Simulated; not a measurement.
Results of a calculation; reference values are marked as such.
The radon ion Rn4+, configuration [Hg] 6p2.

Level of theory: Dirac Kohn-Sham, PBEsol, spin-unpolarised, spherical densities, finite nucleus; open shells are shared between the two j in proportion to 2j + 1; Fermi nuclear charge, rms radius 5.6915 fm (a radial shooting solver on a logarithmic mesh with Libxc functionals).

Energy parts (hartree):
part                       energy
total                 -23602.1233
kinetic                27955.8070
electron-nucleus      -60000.6067
Hartree                 8859.3678
exchange-correlation    -416.6913

Orbitals (lengths in bohr, moments of r in powers of bohr; <r^-3> diverges for s and p1/2; r(max) is where P^2 peaks; r(90%) holds 90 % of the orbital's charge):
orbital      occ.  eigenvalue (hartree)    r(max)  <r^-3>      <r^2>  r(90%)
1s1/2           2             -3614.928  0.009129       -  0.0003156  0.0277
2s1/2           2             -659.0275   0.05367       -   0.004700  0.0985
2p1/2           2             -634.5497   0.03890       -   0.003279  0.0857
2p3/2           4             -533.5251   0.04708   27690   0.004453  0.0982
3s1/2           2             -162.8171    0.1511       -    0.03041   0.240
3p1/2           2             -151.6198    0.1404       -    0.02748   0.231
3p3/2           4             -128.7733    0.1568    6671    0.03372   0.255
3d3/2           4             -110.4404    0.1212    1178    0.02554   0.229
3d5/2           6             -105.6549    0.1257   940.3    0.02722   0.236
4s1/2           2             -40.02214    0.3381       -     0.1437   0.511
4p1/2           2             -35.07194    0.3348       -     0.1446   0.517
4p3/2           4             -29.32512    0.3675    1689     0.1743   0.567
4d3/2           4             -21.27523    0.3570   274.7     0.1777   0.583
4d5/2           6             -20.20418    0.3667   213.8     0.1876   0.599
4f5/2           6              -9.69252    0.3184   49.68     0.1936   0.635
4f7/2           8              -9.43359    0.3228   46.86     0.1991   0.643
5s1/2           2              -8.97805    0.7206       -     0.6620    1.09
5p1/2           2              -7.17870    0.7485       -     0.7386    1.16
5p3/2           4              -5.97089    0.8223   351.9     0.8984    1.28
5d3/2           4              -3.37848    0.9191   43.33      1.252    1.54
5d5/2           6              -3.21288    0.9458   33.17      1.331    1.59
5f5/2           0              -0.91219     1.592   1.979      5.034    3.26
5f7/2           0              -0.90268     1.624   1.838      5.178    3.30
6s1/2           2              -2.27390     1.604       -      3.385    2.47
6p1/2    0.666667              -1.78985     1.773       -      4.236    2.78
6p3/2     1.33333              -1.59354     1.955   57.62      5.090    3.04
7s1/2           0              -0.93280     3.421       -      13.87    4.93

The highest occupied level is 6p3/2 at -43.362 eV. The density falls to 0.001 e/bohr^3 at r = 3.54 bohr. Summed over all electrons, <r^2> = 42.19 bohr^2, which gives a Langevin (diamagnetic) susceptibility term of -33.4 x 10^-6 cm^3/mol.

Time and hardware: the calculation behind this needed 0.17 s of wall time on one thread (processor not recorded).
